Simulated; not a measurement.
Species: Db. Configuration: [Rn] 5f14 6d3 7s2.

All-electron calculation, scalar-relativistic Kohn-Sham, LDA (Slater exchange, VWN5 correlation), spin-polarised, spherical densities, finite nucleus; open shells are filled with parallel spins first (spin-orbit coupling, left out, can overturn this in heavy ions); Fermi nuclear charge, rms radius 5.96 fm (estimated from 0.836 A^(1/3) + 0.57 fm); hard spherical wall at 3.5 bohr. Program: a radial shooting solver on a logarithmic mesh with Libxc functionals.

Energy parts (hartree):
part                        energy
total                  -39428.2316
kinetic                 49612.5438
electron-nucleus      -102855.7946
Hartree                 14400.7813
exchange-correlation     -585.7621

Orbitals (lengths in bohr, moments of r in powers of bohr):
| orbital | occ. | eigenvalue (hartree) | <1/r> |
|---|---|---|---|
| 1s down | 1 | -5934.982 | 159.5 |
| 1s up | 1 | -5934.981 | 159.5 |
| 2s up | 1 | -1170.956 | 37.70 |
| 2s down | 1 | -1170.953 | 37.70 |
| 2p up | 3 | -918.1473 | 28.72 |
| 2p down | 3 | -918.1449 | 28.72 |
| 3s up | 1 | -307.3978 | 13.65 |
| 3s down | 1 | -307.3968 | 13.65 |
| 3p up | 3 | -239.2074 | 11.19 |
| 3p down | 3 | -239.2063 | 11.19 |
| 3d up | 5 | -191.8332 | 10.19 |
| 3d down | 5 | -191.8315 | 10.19 |
| 4s up | 1 | -83.89339 | 5.988 |
| 4s down | 1 | -83.89127 | 5.988 |
| 4p up | 3 | -61.75246 | 5.036 |
| 4p down | 3 | -61.75037 | 5.036 |
| 4d up | 5 | -43.71065 | 4.529 |
| 4d down | 5 | -43.70825 | 4.529 |
| 4f up | 7 | -26.05374 | 4.186 |
| 4f down | 7 | -26.05153 | 4.186 |
| 5s up | 1 | -19.75599 | 2.809 |
| 5s down | 1 | -19.75136 | 2.809 |
| 5p up | 3 | -12.51497 | 2.349 |
| 5p down | 3 | -12.51072 | 2.349 |
| 5d up | 5 | -6.16900 | 1.984 |
| 5d down | 5 | -6.16411 | 1.984 |
| 6s up | 1 | -2.63357 | 1.198 |
| 6s down | 1 | -2.60628 | 1.204 |
| 6p up | 3 | -0.95049 | 0.9037 |
| 6p down | 3 | -0.90191 | 0.9109 |
| 5f up | 7 | -0.39536 | 1.451 |
| 5f down | 7 | -0.38000 | 1.460 |
| 6d up | 3 | 0.35035 | 0.6447 |
| 7s up | 1 | 0.38375 | 0.5907 |
| 6d down | 0 | 0.41433 | 0.6466 |
| 7s down | 1 | 0.44343 | 0.5873 |
| 7p up | 0 | 1.05150 | 0.6122 |
| 7p down | 0 | 1.10109 | 0.6082 |
| 6f up | 0 | 1.42929 | 0.5725 |
| 6f down | 0 | 1.48823 | 0.5663 |
| 7d up | 0 | 2.10250 | 0.6758 |
| 7d down | 0 | 2.14681 | 0.6763 |

The highest occupied level is 7s down at 12.066 eV. The configuration is held as typed, so some empty levels lie below it. Spin moment in Bohr magnetons: 3. The spin density at the nucleus is -43.22 e/bohr^3 (1s -0.59, 2s -3.17, 3s 1.01, 4s 1.12, 5s 0.58, 6s -71.50, 7s 29.32).

The calculation behind this took 0.37 s of wall time on one thread (processor not recorded).
